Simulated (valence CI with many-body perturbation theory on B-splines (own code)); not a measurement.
# Which ion has this spectrum?

A relativistic CI+MBPT calculation for an atom or ion with 65 electrons gives these levels (eV):

| J | Parity | E | g |
| --- | --- | --- | --- |
| 3/2 | odd | 0.00 | 1.34 |
| 3/2 | even | 163.08 | 0.79 |
| 5/2 | even | 209.18 | 1.20 |
| 3/2 | odd | 231.42 | 1.46 |
| 5/2 | odd | 235.68 | 1.20 |
| 1/2 | odd | 241.64 | 0.66 |
| 5/2 | even | 339.66 | 1.47 |
| 1/2 | even | 352.45 | 2.03 |
| 3/2 | even | 353.31 | 1.19 |

The energies are calculated, and their last digits are not significant.

Problem. Which is it?
A. Ds45+
B. Nh48+
C. Bh42+
D. Rg46+

Solution. A. Ds45+, ground level (5s^2 5p1/2^2 5p3/2) J=3/2.

The calculation behind this needed 2.2 min (wall time) on one thread of Arm Neoverse V1. The host was shared with other jobs, which can slow a run.
